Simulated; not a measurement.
The numbers below are computed, except where a source is named.
Correlation energies from several functionals, in hartree. Species: In+ [Kr] 4d10 5s2; Sn3+ [Kr] 4d10 5s1. Level of theory: non-relativistic Kohn-Sham, r2SCAN, spin-polarised, spherical densities, point nucleus; meta-GGA in the generalised Kohn-Sham scheme (a radial shooting solver on a logarithmic mesh with Libxc functionals). Every spin shell is full or empty, so the densities are truly spherical. Functionals are evaluated on that one density, not self-consistently.

functional      In+     Sn3+
PW92        -4.6157  -4.6210
VWN5        -4.6359  -4.6416
PZ          -4.6139  -4.6186
Wigner      -2.5716  -2.5169
Chachiyo    -4.5547  -4.5615
PBE         -2.5698  -2.5695
PBEsol      -2.9084  -2.9035
P86         -2.9131  -2.9060
PW91        -2.7769  -2.7790
AM05        -4.2983  -4.3088
OP (B88)    -2.3798  -2.3729
TPSS        -2.5726  -2.5700
revTPSS     -2.6040  -2.5976
SCAN        -2.5677  -2.5517
B95         -3.1312  -3.1448

Timing: of two timed runs behind this, the shorter took 0.23 s of wall time and the longer 0.24 s, on one thread (processor not recorded).
